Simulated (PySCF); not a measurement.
AlGeH2O3F

AlGeH2O3F is a germylene (divalent Ge1, bonded to 1 F + 1 O), neutral, singlet. The structure, one conformer, was relaxed in the gas phase by PBE0-D3(BJ)/def2-SVP. No frequency run checks that it is a minimum.

SMILES: [OH][Al]([OH])[O][Ge][F]

| atom | x (Å) | y (Å) | z (Å) |
| --- | --- | --- | --- |
| Ge1 | 0.970 | 2.422 | 0.567 |
| F2 | 0.270 | 1.558 | 1.971 |
| O3 | 0.666 | 1.172 | -0.626 |
| Al4 | -0.053 | -0.396 | -0.548 |
| O5 | -0.099 | -1.309 | -1.970 |
| O6 | -0.670 | -0.951 | 0.930 |
| H7 | -0.467 | -2.192 | -2.016 |
| H8 | -0.570 | -0.333 | 1.665 |

Shieldings: GIAO PBE0/pcSseg-2. Shifts are against computed references at the same level: H TMS (σ 31.24 ppm). Core levels by delta-SCF with SCAN, pcX-2 on the ionised atom and pcseg-1 elsewhere, spin-free X2C (2p3/2 is the spin-free 2p value less a third of a first-order spin-orbit splitting); from the vacuum level, for chosen atoms.

Question: Give the NMR and core-level values of the distinct atoms.

Answer: 
```json
{"atoms": "Ge1", "bonded to": "1 F + 1 O", "σ (ppm)": "1297.0", "δ (ppm)": "-", "core level (eV)": "-"}
{"atoms": "F2", "bonded to": "1 Ge", "σ (ppm)": "135.1", "δ (ppm)": "-", "core level (eV)": "1s 691.22"}
{"atoms": "O3", "bonded to": "1 Al + 1 Ge", "σ (ppm)": "79.1", "δ (ppm)": "-", "core level (eV)": "1s 537.56"}
{"atoms": "Al4", "bonded to": "3 O", "σ (ppm)": "466.2", "δ (ppm)": "-", "core level (eV)": "2p3/2 80.98"}
{"atoms": "O5", "bonded to": "1 Al + 1 H", "σ (ppm)": "322.5", "δ (ppm)": "-", "core level (eV)": "1s 538.31"}
{"atoms": "O6", "bonded to": "1 Al + 1 H", "σ (ppm)": "286.9", "δ (ppm)": "-", "core level (eV)": "1s 537.86"}
{"atoms": "H7", "bonded to": "1 O", "σ (ppm)": "30.21", "δ (ppm)": "1.04", "core level (eV)": "-"}
{"atoms": "H8", "bonded to": "1 O", "σ (ppm)": "28.99", "δ (ppm)": "2.26", "core level (eV)": "-"}
```

Values are those of this one static structure; atoms that internal rotation interchanges would show their mean in an NMR spectrum.

Question: Which of O3, O5, O6 holds its core electrons tightest, and by how much against the loosest?

Answer: O5 (bonded to 1 Al + 1 H), by 0.75 eV over O3 (bonded to 1 Al + 1 Ge).

Question: By CAM-B3LYP/def2-SVPD (TDDFT singlets, Tamm-Dancoff triplets, ionisation by delta-SCF), where does absorption start, and what does vertical ionisation take?

Answer: The lowest singlet lies at 5.38 eV (f 0.098), the strongest of the first 6 at 7.26 eV (f 0.219), the lowest triplet at 3.62 eV; vertical ionisation takes 11.10 eV.

Shieldings and excitations lack spin-orbit coupling, which matters at and next to atoms heavier than Zn.

Time and hardware: 3 timed runs behind this (inputs of 8 atoms) took 26 s to 2.7 min of wall time each, on one thread of Arm Neoverse V2. Of these: PBE0/pcSseg-2 NMR shielding, 41 s; TDDFT CAM-B3LYP/def2-SVPD, 2.7 min. The times give a sense of scale, and aren't a controlled comparison. The hosts were shared with other jobs.
